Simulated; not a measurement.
`OBC#CO` + `CCS` → `CC(S)BO` + `C#CO`  (formal exchange of groups at a B–C bond)

Computed with an electronic-structure code on PBE0-D4/def2-TZVP structures; ΔE is electronic, products minus reactants. CBS: MP2 limit from def2 TZ/QZ plus the TZ coupled-cluster correction, frozen cores. This one scheme is used for every species. Functionals use def2-TZVPP. One conformer a species, not always the lowest.

Q: Is it downhill or uphill in electronic energy at CCSD(T)/CBS, and by how much? (Best estimate.)

A: The calculation gave: Uphill: ΔE = +13.6 kcal/mol.

Q: What do these levels give: r2SCAN-D4, PBE0-D4, ωB97M-V, B2PLYP, PBE, r2SCAN, PBE0, MP2/def2-TZVPP, SCS-MP2/def2-QZVPP, HF/CBS(def2), MP2/CBS(def2), CCSD/CBS(def2)? (Best estimate.)

A: the program gave: r2SCAN-D4 15.6, PBE0-D4 14.8, ωB97M-V 13.7, B2PLYP 15.8, PBE 16.2, r2SCAN 15.8, PBE0 15.7, MP2/def2-TZVPP 13.6, SCS-MP2/def2-QZVPP 14.4, HF/CBS(def2) 17.6, MP2/CBS(def2) 13.7, CCSD/CBS(def2) 13.9 kcal/mol.

Largest T1 diagnostic among the species: 0.015.

In def2-TZVPP, CCSD(T) changes the Hartree–Fock value by −4.0 kcal/mol (the triples alone add −0.3 kcal/mol) and MP2 changes it by −3.8 kcal/mol. The D4 term adds −1.8 kcal/mol with B3LYP and −1.0 kcal/mol with PBE0; it sums over pairs of atoms, weighted by their polarisabilities, and B3LYP, whose exchange is more repulsive, gets the larger term.

B3LYP here is the variant with VWN-RPA as its local correlation; programs differ in this.

Wall-clock times of runs on species here (5 to 12 atoms): PBE0-D4/def2-TZVPP single point (4 runs), 0.45 to 3.2 s each; wB97M-V/def2-TZVPP single point (4 runs), 1.7 to 13 s each; MP2/def2-QZVPP single point (3 runs), 9.5 to 27 s each; PBE0-D4/def2-TZVP vibrational analysis (3 runs), 10 s to 1.8 min each. They ran on 2 to 4 threads of various Arm Neoverse and Intel Xeon processors. The hosts were shared, so the times are rough. The program was a development build.
